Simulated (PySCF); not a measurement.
**Dipole moment and polarisability of WCp(CF3)(CO)3**

WCp(CF3)(CO)3, C9H5F3O3W (singlet state).
Cartesian coordinates in Å at the PBE0-D3(BJ)/def2-SVP level; atoms count from 1:
```xyz
21
C9H5F3O3W angstrom
W     -0.3158    0.0485   -0.3809
C     -1.2128   -0.9149    1.5373
C     -1.2107    0.5056    1.7171
C      0.1452    0.9390    1.7613
C      0.9721   -0.2065    1.6112
C      0.1414   -1.3503    1.4718
H     -2.0922   -1.5556    1.4962
H     -2.0877    1.1396    1.8372
H      0.4920    1.9622    1.8965
H      2.0601   -0.2047    1.5845
H      0.4859   -2.3758    1.3477
C      1.7832    0.1666   -1.2184
F      1.8986    0.3318   -2.5458
F      2.4949   -0.9496   -0.9257
F      2.4798    1.1869   -0.6599
C     -0.2582    1.8056   -1.3480
O     -0.2414    2.8410   -1.8396
C     -2.1181    0.1371   -1.2536
O     -3.1573    0.1797   -1.7410
C     -0.2365   -1.4010   -1.7649
O     -0.2092   -2.2694   -2.5128
```

Level: B3LYP/def2-SVPD (PySCF), static field, nuclei fixed, core orbitals frozen in the response. The polarisability tensor in these axes (au):

```
x   147.73  -0.43   5.05
y    -0.43 150.93  -0.18
z     5.05  -0.18 154.34
```

Q: Give the principal values, the mean and the anisotropy Δα = √{½[(α1 − α2)² + (α2 − α3)² + (α1 − α3)²]}.

A: Principal values 144.99, 150.92 and 157.09 au; mean 151.00 au = 22.38 Å³ = 24.90 × 10⁻⁴⁰ C²·m²/J; Δα = 10.48 au (7 % of the mean).

Q: What is the dipole moment, and where does it point?

A: (-2.03, -0.68, 5.23) D, 5.65 D in size, pointing from the negative to the positive side. Measured along this direction, the outermost atoms are F13 at the negative end and H7 and H8 at the positive end.

Q: Form Σ f/ω² (atomic units) for the 10 lowest TDDFT singlets, given as eV and f, and set it beside the mean polarisability, which is this sum over all singlets: 3.39, 0.0073; 3.41, 0.0001; 3.92, 0.0001; 4.17, 0.0297; 4.39, 0.0001; 4.45, 0.0008; 5.00, 0.0117; 5.02, 0.0277; 5.09, 0.0383; 5.13, 0.0005.

A: They add up to 4.05 au, 2.7 % of the 151.00 au; the largest single term is 1.26 au, from the state at 4.17 eV. Terms in order: 0.47, 0.01, 0.00, 1.26, 0.00, 0.03, 0.35, 0.81, 1.09, 0.01 au. Higher excitations give the rest. The strengths listed sum to 0.116.

Q: Rayleigh depolarisation ratio (linearly polarised light, static tensor)?

A: ρ = 3Δα²/(45ᾱ² + 4Δα²) = 329.6/(1026070 + 439.4) = 0.000321.

Q: Directions of the eigenvectors, and the extent of the frame along each?

A: Largest value along (0.48, -0.06, 0.88), where the nuclei span 5.42 Å; middle along (-0.02, 1.00, 0.08), 5.15 Å; least along (0.88, 0.05, -0.47), 5.54 Å. 

Q: In a dilute gas of rigid molecules at 298 K, how does the orientational term μ²/3kT compare with the electronic polarisability?

A: In Gaussian units μ²/3kT = 258.69 Å³ against 22.38 Å³, a ratio of 11.56; the Debye molar polarisation (4π/3)N_A(α + μ²/3kT) is 709.0 cm³/mol, leaving out the vibrational part.

Q: What molar refraction does this α imply?

A: Lorentz–Lorenz: R = (4π/3)N_A α = 2.5225 cm³/(mol·Å³) × 22.38 Å³ = 56.4 cm³/mol, in the limit of long wavelengths.

Geometry: PBE0-D3(BJ)/def2-SVP; no solvent, vibrations or thermal averaging. Atoms past krypton carry effective core potentials; spin–orbit coupling is left out.

Cost: the TDDFT B3LYP/def2-SVPD run behind this (21 atoms in its input) took 3.6 min (wall time) on 2 threads of Intel Xeon Platinum 8259CL, with a peak memory of 3.1 GiB. The host was shared with other jobs, which can slow a run.
